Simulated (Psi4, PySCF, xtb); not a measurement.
Intermolecular potential of CH3Cl ··· C3H6 (SMILES CCl and C1CC1), singlet. Monomers: optimised at B3LYP-D3(BJ) (def2-TZVP), held rigid. Orientation: a random orientation, not optimised. Only R, the distance of the centres of mass, is varied, so the lowest point isn't the relaxed dimer.

Geometry at R = 5.13 Å (first 5 atoms: monomer A):
```
14

C     -0.1538     0.0015    -0.0021
Cl     1.6404    -0.0164     0.0219
H     -0.4890    -0.5233    -0.8915
H     -0.5126    -0.4972     0.8932
H     -0.4850     1.0353    -0.0216
C     -1.5046     0.9896    -4.1456
C     -2.3884    -0.0190    -4.8251
C     -1.4350    -0.4589    -3.7491
H     -1.9632     1.6844    -3.4551
H     -0.6787     1.4031    -4.7083
H     -3.4450    -0.0066    -4.5944
H     -2.1605    -0.2879    -5.8476
H     -1.8465    -0.7441    -2.7904
H     -0.5620    -1.0255    -4.0437
```

Levels: RKS-B3LYP/6-311+G** = PySCF with restricted B3LYP/6-311+G**, spherical d, no counterpoise correction; GFN1-xTB (xtb); RKS-M06-2X/6-31G* = restricted M06-2X/6-31G*, spherical d, no counterpoise correction (PySCF); SAPT0/jun-cc-pVDZ, frozen core (Psi4).

Interaction energies in kJ/mol; the last columns give the difference from SAPT0:

```
R / Å  RKS-B3LYP/6-311+G**  GFN1-xTB  RKS-M06-2X/6-31G*  SAPT0/jun-cc-pVDZ  RKS-B3LYP/6-311+G** − SAPT0/jun-cc-pVDZ  GFN1-xTB − SAPT0/jun-cc-pVDZ  RKS-M06-2X/6-31G* − SAPT0/jun-cc-pVDZ
-----  -------------------  --------  -----------------  -----------------  ---------------------------------------  ----------------------------  -------------------------------------
4.50                 12.44      6.69               7.10               8.38                                     4.05                         -1.70                                  -1.28
4.72                  5.28      0.52               1.03               2.07                                     3.21                         -1.54                                  -1.04
4.92                  2.27     -1.67              -0.96              -0.39                                     2.65                         -1.28                                  -0.57
5.13                  0.84     -2.34              -1.54              -1.35                                     2.19                         -0.99                                  -0.18
5.34                  0.25     -2.30              -1.56              -1.57                                     1.81                         -0.73                                   0.01
5.51                  0.04     -2.07              -1.47              -1.50                                     1.54                         -0.57                                   0.03
5.87                 -0.11     -1.50              -1.15              -1.16                                     1.05                         -0.34                                   0.00
6.12                 -0.14     -1.17              -0.89              -0.92                                     0.78                         -0.25                                   0.03
6.64                 -0.15     -0.69              -0.37              -0.55                                     0.40                         -0.14                                   0.18
7.35                 -0.12     -0.35              -0.08              -0.29                                     0.17                         -0.06                                   0.21
8.33                 -0.07     -0.15              -0.03              -0.13                                     0.06                         -0.02                                   0.10
9.63                 -0.04     -0.06              -0.01              -0.06                                     0.02                          0.00                                   0.04
```

RKS-B3LYP/6-311+G** is furthest from SAPT0/jun-cc-pVDZ at 4.50 (4.05 kJ/mol, above); its mean absolute difference over the points is 1.50 kJ/mol.

GFN1-xTB is furthest from SAPT0/jun-cc-pVDZ at 4.50 (-1.70 kJ/mol, below); its mean absolute difference over the points is 0.64 kJ/mol.

RKS-M06-2X/6-31G* is furthest from SAPT0/jun-cc-pVDZ at 4.50 (-1.28 kJ/mol, below); its mean absolute difference over the points is 0.31 kJ/mol.
